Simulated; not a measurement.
# One reagent, a row of partners

Four-centre ligand exchange: SiN₂H₆ ([NH2][SiH2][NH2]) meets different reagents, and the same bond of it breaks. Each row is one chosen step, not always the lowest open to these reactants.

Gas-phase electronic energies, without zero-point energy, by CCSD(T) at an estimated basis limit (MP2 extrapolated from triple and quadruple zeta, plus CCSD(T) − MP2 in triple zeta); the program, def2-TZVPP and QZVPP, frozen cores, on PBE0-D4/def2-TZVP structures. Extrapolation: Hartree–Fock as exp(−7.88 √X), correlation as X^−2.97. All energies, in kJ/mol, count from the separated reactants, without counterpoise correction; the start and end structures are the complexes reached by relaxing down from the saddle, and deeper ones may exist. Brackets give SMILES, or, where every atom is bracketed, only which atoms are joined. Steps whose reference was doubtful or whose search ended elsewhere are left out.

| reactants | products | broken | formed | start structure | saddle | end structure |
| --- | --- | --- | --- | --- | --- | --- |
| SiN₂H₆ ([NH2][SiH2][NH2]) + H₂O | SiNH₅O ([NH2][SiH2][OH]) + NH₃ | H–O, N–Si | H–N, O–Si | -18.2 | 93.3 | -65.4 |
| SiN₂H₆ ([NH2][SiH2][NH2]) + CH₅N ([CH3][NH2]) | CH₈N₂Si ([CH3][NH][SiH2][NH2]) + NH₃ | H–N, N–Si | H–N, N–Si | -20.5 | 103.1 | -23.7 |
| SiN₂H₆ ([NH2][SiH2][NH2]) + AsH₃ | SiAsNH₆ ([NH2][SiH2][AsH2]) + NH₃ | As–H, N–Si | As–Si, H–N | -12.2 | 122.1 | 23.5 |
| SiN₂H₆ ([NH2][SiH2][NH2]) + PH₃ | SiPNH₆ ([NH2][SiH2][PH2]) + NH₃ | H–P, N–Si | H–N, P–Si | -5.4 | 170.1 | 27.3 |
| SiN₂H₆ ([NH2][SiH2][NH2]) + H₂ | SiNH₅ ([NH2][SiH3]) + NH₃ | H–H, N–Si | H–N, H–Si | -3.0 | ? | 34.9 |
| SiN₂H₆ ([NH2][SiH2][NH2]) + SiH₄ | Si₂NH₇ ([NH2][SiH2][SiH3]) + NH₃ | H–Si, N–Si | H–N, Si–Si | -6.7 | 198.3 | 51.2 |

**Question.** What is the height of the saddle for SiN₂H₆ ([NH2][SiH2][NH2]) + H₂? (Judge from chemistry; the value comes from the calculation.)

**Answer.** The calculation gives: 196.1 kJ/mol relative to the separated reactants, between the members at 170.1 and 198.3; above its start structure the barrier is 196.1 − (-3.0) ≈ 199.1 kJ/mol.

T1 diagnostic: at most 0.013. The filled d shells of As are correlated in sets not built for that, so values that involve them are less sure.

For scale, one of the runs: CCSD(T)/def2-TZVPP, 320 basis functions, launched by `dft run in.yaml --threads 8 --pin off --events-out ev --progress --plain --max-ram 19148MiB`. Hardware: 8 CPU threads of an Arm Neoverse V2, shared host. Wall time 4.5 min; peak host memory 13 GiB.
